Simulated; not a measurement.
(E)-1-chloro-1-fluoroprop-1-ene (C3H4ClF), SMILES C/C=C(\F)Cl.

Geometry optimised at B3LYP-D3(BJ)/def2-SVP.

Two levels are set side by side: PBE/def2-SVPD and PBE0/def2-SVPD. Energy differences of separate SCF runs at the same geometry; the states with an electron removed or added have multiplicity 2 and 2. Differences are taken from unrounded values.

```tsv
quantity	PBE0
vertical ionisation energy (eV)	9.47
vertical singlet–triplet gap (eV)	4.14
```

Problem. What does PBE give, and how far is it from PBE0? (The exact figures need the calculation; the answer reports its results.)

Solution. 
```tsv
quantity	PBE	PBE minus PBE0
vertical ionisation energy (eV)	9.27	-0.20
vertical singlet–triplet gap (eV)	4.23	0.09
```
